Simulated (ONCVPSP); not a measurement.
**nickel (Ni): ONCV pseudisation with PBE, scalar-relativistic reference atom.**

```
Element                 : Ni
Generator               : ONCVPSP 4.0.1
Type                    : optimised norm-conserving Vanderbilt (ONCV)
Functional              : PBE
Relativity              : scalar-relativistic
Frozen core             : [Ar]
Valence charge          : 10
Reference configuration : 3d8 4s2
Partial waves           : 4s: rc 1.85 bohr, ncon 5, nbas 9, qcut 4 1/bohr, 2 projectors, debl 2.3 Ha; p scattering state at 0.34 Ha: rc 1.65 bohr, ncon 4, nbas 8, qcut 5.5 1/bohr, 2 projectors, debl 2.6 Ha; 3d: rc 1.20 bohr, ncon 3, nbas 8, qcut 11.5 1/bohr, 2 projectors, debl 2 Ha
Local potential         : polynomial inside 1.20 bohr (lpopt 5, dvloc0 0 Ha)
Core correction         : none
```

All-electron outer shells of the reference configuration (PBE, scalar-relativistic, ld1.x):

```json
{"shell": "3p", "level (eV)": "-71.39", "outermost node (bohr)": "0.27", "outermost maximum (bohr)": "0.65"}
{"shell": "3d", "level (eV)": "-8.87", "outermost node (bohr)": "–", "outermost maximum (bohr)": "0.63"}
{"shell": "4s", "level (eV)": "-5.64", "outermost node (bohr)": "0.92", "outermost maximum (bohr)": "2.24"}
```

Results:

| Item | Value |
| --- | --- |
| Cutoffs needed | 56 Ha and 63 Ha (the cutoffs (Ha) at which the residual kinetic energy of the hardest occupied pseudo-wave falls to 1 and 0.1 mHa per electron) |
| Ghost test | ghosts flagged at negative energy: s at -49.7 eV, p at -47.0 eV; GHOST(+) flagged for s at 549.3 eV; a true bound ghost makes a file unfit for plane-wave use |
| Configuration tests | 1 of 4 tests not solved or not reliable |

Generation and tests took about 5.7 s on one core of a shared server CPU.
